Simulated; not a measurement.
cis-[FeF2(en)2]+ (C₄H₁₆F₂FeN₄⁺), relaxed as a sextet with UKS PBE-D4/def2-SVP, starting from the GFN1-xTB geometry. Force threshold 0.03 eV/Å.

Another isomer (sextet) lies 0.32 eV lower at PBE0-D4/def2-TZVP; other spin states weren't run for this one.

Start:

```xyz
27

C     0.5428   -2.2766   -1.8731
C     0.8101   -1.1951   -2.9164
C    -0.7012    1.1592    2.9608
C     0.4604    1.8827    2.2847
F    -2.3588   -0.6912   -0.4198
F    -1.0826    2.0206   -0.9932
Fe   -0.7844    0.3052   -0.3223
N     0.7704   -1.7157   -0.5368
N    -0.1397   -0.1044   -2.7120
N    -1.7036    0.8373    1.9485
N     1.0731    0.9839    1.3002
H     1.7636   -1.5390   -0.4123
H     0.4812   -2.3897    0.1652
H     1.1822   -3.1461   -2.0708
H    -0.5014   -2.5894   -1.9349
H     1.8213   -0.8043   -2.7862
H     0.7353   -1.6298   -3.9211
H    -1.0577   -0.3549   -3.0705
H     0.1560    0.7487   -3.1732
H    -2.2423    1.6632    1.6998
H    -2.3503    0.1241    2.2663
H    -1.1065    1.7889    3.7629
H    -0.3428    0.2279    3.4040
H     0.0819    2.7582    1.7534
H     1.1792    2.2159    3.0438
H     1.5441    0.2258    1.7868
H     1.7696    1.4945    0.7663
```

**Question.** Estimate the energy that the relaxation releases and the steps that it takes.

**Answer.** 92.8 kJ/mol, in 6 steps; 36 s on 2 threads of AMD EPYC 7R13 on a shared host and a share (18 GiB) of an NVIDIA H100 80GB HBM3. No frequencies were taken in this run, so the end may be a saddle point.

**Question.** Does the start keep its bonding and symmetry?

**Answer.** By distances, no bond broke or formed. The bond that changes most is Fe7–N11, from 2.56 to 2.26 Å (atoms count from 1). Point group C2 at the start, C2 at the end, both within 0.05 Å.

**Question.** Predict the relaxed structure.

**Answer.** 
```xyz
27

C     0.450   -2.213   -1.760
C     0.695   -1.101   -2.775
C    -0.728    1.119    2.762
C     0.444    1.861    2.126
F    -1.957   -0.916   -0.544
F    -0.795    1.994   -0.592
Fe   -0.536    0.209   -0.221
N     0.698   -1.678   -0.396
N    -0.149    0.051   -2.420
N    -1.619    0.646    1.690
N     1.101    0.964    1.142
H     1.712   -1.600   -0.227
H     0.336   -2.339    0.307
H     1.081   -3.097   -1.988
H    -0.613   -2.523   -1.789
H     1.757   -0.778   -2.741
H     0.507   -1.476   -3.804
H    -1.128   -0.103   -2.702
H     0.157    0.935   -2.847
H    -2.198    1.416    1.321
H    -2.256   -0.104    1.984
H    -1.242    1.775    3.497
H    -0.361    0.234    3.324
H     0.072    2.736    1.558
H     1.148    2.221    2.906
H     1.671    0.259    1.634
H     1.753    1.507    0.558
```
Bond lengths: 4 × C–N 1.47 to 1.49 Å; 4 × Fe–N 2.24 to 2.26 Å; 2 × F–Fe 1.84 Å; 2 × C–C 1.53 Å; 8 × H–N 1.03 Å; 8 × C–H 1.11 Å.
